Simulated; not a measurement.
A series at Ge: from `[CH3][Ge]([OH])([OH])[OH]`, ligands are replaced one by one, each step taking up H–F and setting free H₂O; n counts the steps. PBE0-D4/def2-TZVP geometries. Each molecule was computed in one conformer, which needn't be the lowest.

| n | molecule | HOMO energy, ωB97M-V/def2-TZVPP (eV) |
| --- | --- | --- |
| 0 | `[CH3][Ge]([OH])([OH])[OH]` | -10.88 |
| 1 | `[CH3][Ge]([OH])([OH])[F]` | -11.41 |
| 2 | `[CH3][Ge]([OH])([F])[F]` | -12.26 |
| 3 | `[CH3][Ge]([F])([F])[F]` | ? |

**Question.** By hand: fit a straight line y = ȳ + b (n − n̄) to the 3 given rows and predict n = 3.

**Answer.** n̄ = 1.000, ȳ = -11.517; Σ(n − n̄)(y − ȳ) = -1.380, Σ(n − n̄)² = 2.000, so b = -0.690 eV a step. Prediction: -11.517 + (-0.690) × (2.000) = -12.90 eV.

**Question.** By hand: compare with the computed value, -12.80 eV, and give the steps along the whole series.

**Answer.** The line misses by 0.10 eV (computed minus predicted). Steps: -0.53, -0.85, -0.54 eV.

The steps differ by up to 0.32 eV without a steady trend. The highest orbital can change its character along such a series. The miss is 5.2 % of the series' range.

Wall-clock times of runs on species here (8 to 11 atoms): PBE0-D4/def2-TZVPP single point (4 runs), 0.95 to 3.7 s each; PBE0-D4/def2-TZVP vibrational analysis (4 runs), 41 s to 3.3 min each. They ran on 4 threads of various AMD EPYC and Intel Xeon processors (where recorded). Some hosts were shared, so the times are rough. The program was a development build.
